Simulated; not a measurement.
## Ligand exchange: C2H4F2Si + C2H10OSi2 → C2H6F2Si2 + C2H8OSi

Species: C2H4F2Si `C=C[SiH](F)F`, singlet; C2H10OSi2 `O[SiH2]CC[SiH3]`, singlet; C2H6F2Si2 `C=C[Si](F)(F)[SiH3]`, singlet; C2H8OSi `CC[SiH2]O`, singlet. The partners trade H for SiH3: Si–H and C–SiH3 bonds give way to Si–SiH3 and C–H.

Shapes, held fixed at every level: PBE0-D4/def2-TZVP. Flexible molecules stand in one conformer, not always the lowest. Programs: an electronic-structure code. Electronic energies: no zero-point or thermal term.

```csv
level,kind,ΔE (kJ/mol),less CCSD(T)/CBS estimate
HF/def2-TZVPP,Hartree–Fock,0.0,-1.4
PBE-D4/def2-TZVPP,GGA,-12.0,-13.4
r2SCAN-D4/def2-TZVPP,meta-GGA,-5.2,-6.6
PBE0-D4/def2-TZVPP,global hybrid,-8.1,-9.5
MP2/def2-TZVPP,perturbation theory,+8.4,+7.0
CCSD(T)/def2-TZVPP,coupled cluster or CI,+2.0,+0.6
CCSD/def2-TZVPP,coupled cluster or CI,+1.7,+0.3
CCSD(T)/CBS estimate,coupled cluster or CI,+1.4,0.0
```

The highest level, CCSD(T)/CBS estimate, gives ΔE = +1.4 kJ/mol; the levels span -12.0 to +8.4. That is about zero within the method's error. They disagree on the sign: 4 of 8 are positive. The column of differences is taken from that level and isn't an error. No measured value is set beside it here. The CBS estimate extrapolates MP2 from def2-TZVPP and def2-QZVPP and adds CCSD(T) − MP2 in the triple-zeta set, cores frozen.

Timing: 19 of the runs behind this (inputs of 9 to 15 atoms) needed 1.2 s to 3.7 min of wall time each (median 4.4 s), on 2 to 4 threads of AMD EPYC 7R13 or Intel Xeon Platinum 8581C (where recorded), plus one NVIDIA H100 GPU for 9 of the runs. Some hosts and some GPUs were shared with other jobs. The program was a development build.
